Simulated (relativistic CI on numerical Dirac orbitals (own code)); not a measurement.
**Inner-shell lines of Cn⁷⁷⁺**

Computed by Dirac-Coulomb-Breit CI, separate exchange-only KLI orbitals for each configuration, QED by a radiative potential, unscaled Slater integrals (own radial code, finite nucleus).

CI space (outside the closed core 1s2 2s2 3s2 3p6 3d10): 2p⁶4s²4p⁵, 2p⁵4s²4p⁵4d, 2p⁵4s²4p⁵5s, 2p⁵4s²4p⁵5d, 2p⁵4s4p⁶4d, 2p⁵4s4p⁶5d, 2p⁵4s4p⁶5s. Levels of other configurations are missing.

The table holds the strongest lines. The upper levels have an inner-shell vacancy. Auger decay, open to those above the ionisation limit, is not computed, and radiative decays to configurations outside the model are missing too. Absolute energies can be off by a few tenths of a per cent, so close lines can change order. LS names give the leading component, which can be well under half, for lower levels too. Brackets number the levels in order of energy.

```csv
λ (Å),Upper,Lower,A (s⁻¹),gA (s⁻¹)
0.465276,2p⁵4s²4p⁵4d ²P1/2 [23],2p⁶4s²4p⁵ ²P°3/2 [1],1.33e+15,2.65e+15
0.465217,2p⁵4s²4p⁵4d ²D5/2 [24],2p⁶4s²4p⁵ ²P°3/2 [1],3.52e+15,2.11e+16
0.465082,2p⁵4s²4p⁵4d ²P3/2 [25],2p⁶4s²4p⁵ ²P°3/2 [1],3.51e+15,1.40e+16
0.465005,2p⁵4s²4p⁵4d ²P1/2 [43],2p⁶4s²4p⁵ ²P°1/2 [2],3.80e+15,7.60e+15
0.464918,2p⁵4s²4p⁵4d ²D3/2 [44],2p⁶4s²4p⁵ ²P°1/2 [2],3.73e+15,1.49e+16
0.464703,2p⁵4s²4p⁵4d ²S1/2 [29],2p⁶4s²4p⁵ ²P°3/2 [1],2.32e+15,4.64e+15
0.428697,2p⁵4s²4p⁵5d ²D5/2 [84],2p⁶4s²4p⁵ ²P°3/2 [1],4.37e+14,2.62e+15
0.428455,2p⁵4s²4p⁵5d ²D5/2 [91],2p⁶4s²4p⁵ ²P°3/2 [1],1.03e+15,6.20e+15
0.428445,2p⁵4s²4p⁵5d ²P3/2 [92],2p⁶4s²4p⁵ ²P°3/2 [1],1.11e+15,4.42e+15
0.428285,2p⁵4s²4p⁵5d ²P1/2 [115],2p⁶4s²4p⁵ ²P°1/2 [2],1.73e+15,3.46e+15
0.428265,2p⁵4s²4p⁵5d ²D3/2 [116],2p⁶4s²4p⁵ ²P°1/2 [2],1.71e+15,6.85e+15
0.33329,2p⁵4s²4p⁵4d ⁴P1/2 [136],2p⁶4s²4p⁵ ²P°3/2 [1],2.48e+15,4.95e+15
0.333249,2p⁵4s²4p⁵4d ²D5/2 [137],2p⁶4s²4p⁵ ²P°3/2 [1],3.03e+15,1.82e+16
0.333236,2p⁵4s²4p⁵4d ²P3/2 [138],2p⁶4s²4p⁵ ²P°3/2 [1],2.88e+15,1.15e+16
0.33316,2p⁵4s²4p⁵4d ²D3/2 [148],2p⁶4s²4p⁵ ²P°1/2 [2],2.89e+15,1.16e+16
0.332974,2p⁵4s²4p⁵4d ²P1/2 [149],2p⁶4s²4p⁵ ²P°1/2 [2],3.06e+15,6.12e+15
0.313252,2p⁵4s²4p⁵5d ²D5/2 [172],2p⁶4s²4p⁵ ²P°3/2 [1],1.10e+15,6.63e+15
0.313234,2p⁵4s²4p⁵5d ²P3/2 [173],2p⁶4s²4p⁵ ²P°3/2 [1],1.27e+15,5.09e+15
0.313197,2p⁵4s²4p⁵5d ²D3/2 [189],2p⁶4s²4p⁵ ²P°1/2 [2],9.13e+14,3.65e+15
0.313174,2p⁵4s²4p⁵5d ²P1/2 [190],2p⁶4s²4p⁵ ²P°1/2 [2],1.45e+15,2.91e+15
```

Run time: the calculation behind this took 0.37 s of wall time on one thread (processor not recorded).
